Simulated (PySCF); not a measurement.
## The 36-electron isoelectronic series, spin-free X2C

Calculated with PySCF 2.14 from differences of total energies of unrestricted determinants, without spin-orbit coupling. Each ion has its own even-tempered basis scaled to its charge (22s15p10d5f5g for the first); frozen: [Ne]. Ionisation energies in eV, correlation energies of the ion in mhartree.

```
  ion  configuration     UHF     LDA     PBE    PBE0  r2SCAN  MP2 (outer shells)  E_corr MP2  NIST (with spin-orbit, Breit and QED)
 Mo⁶⁺      [Kr] (1S)  125.25  126.63  126.25  126.40  126.59              126.49     -1173.9                             125.64 (s)
Sb¹⁵⁺      [Kr] (1S)  422.94     n/a     n/a     n/a     n/a                 n/a         n/a                            420 ± 3 (t)
Re³⁹⁺      [Kr] (1S)  1942.2  1944.0  1943.5  1943.7  1944.1              1943.9     -1297.8                           1912 ± 4 (t)
Au⁴³⁺      [Kr] (1S)  2301.4  2303.2  2302.6  2302.8  2303.3              2303.1     -1306.9                           2261 ± 4 (t)
Tl⁴⁵⁺      [Kr] (1S)  2492.7  2494.5  2493.9  2494.1  2494.7              2494.4     -1314.2                           2447 ± 4 (t)
Ac⁵³⁺      [Kr] (1S)  3339.0     n/a     n/a     n/a     n/a              3340.8         n/a                           3264 ± 5 (t)
Pa⁵⁵⁺      [Kr] (1S)  3570.8  3572.6  3571.9  3572.2  3572.9              3572.6     -1335.5                           3488 ± 5 (t)
Bk⁶¹⁺      [Kr] (1S)  4319.5  4321.2  4320.5  4320.8  4321.6              4321.3     -1343.2                          4202 ± 12 (t)
Fm⁶⁴⁺      [Kr] (1S)  4722.9  4724.5  4723.8  4724.1  4724.9              4724.7     -1351.8                          4586 ± 24 (t)
```

**Question.** Interpolate the row of Po⁴⁸⁺.

**Answer.** configuration [Kr] (1S); UHF 2794.8; LDA 2796.6; PBE 2796.0; PBE0 2796.2; r2SCAN 2796.8; MP2 (outer shells) 2796.5; E_corr MP2 -1318.3; NIST (with spin-orbit, Breit and QED) 2740 ± 4 (t).

Each ion has its own basis, so a series isn't perfectly smooth.

NIST values marked (s) are semi-empirical, (t) theoretical. Open shells are high-spin determinants of the terms that Hund's rules give.

Spin-orbit coupling of the open shells is absent from the calculated values and included in NIST's; it grows fast with Z.
